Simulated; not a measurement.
The numbers below are computed, except where a source is named.
Zn II, configuration [Ar] 3d10 4s1 (the NIST ground configuration). Level of theory: Dirac Kohn-Sham, BLYP, spin-unpolarised, spherical densities, finite nucleus; Fermi nuclear charge, rms radius 3.9283 fm (a radial shooting solver on a logarithmic mesh with Libxc functionals).

X-ray form factor f0, the Fourier transform of the density (f0(0) = 29):

sin(theta)/lambda (1/angstrom)  f0 (electrons)
0.05                                    28.595
0.1                                     27.497
0.15                                    25.959
0.2                                     24.220
0.25                                    22.429
0.3                                     20.665
0.4                                     17.376
0.5                                     14.549
0.6                                     12.256
0.8                                      9.149
1                                        7.444
1.25                                     6.275
1.5                                      5.469
2                                        4.059

Time and hardware: the run behind this took 0.13 s of wall time on one thread of Arm Neoverse N1. The host was shared with other jobs.
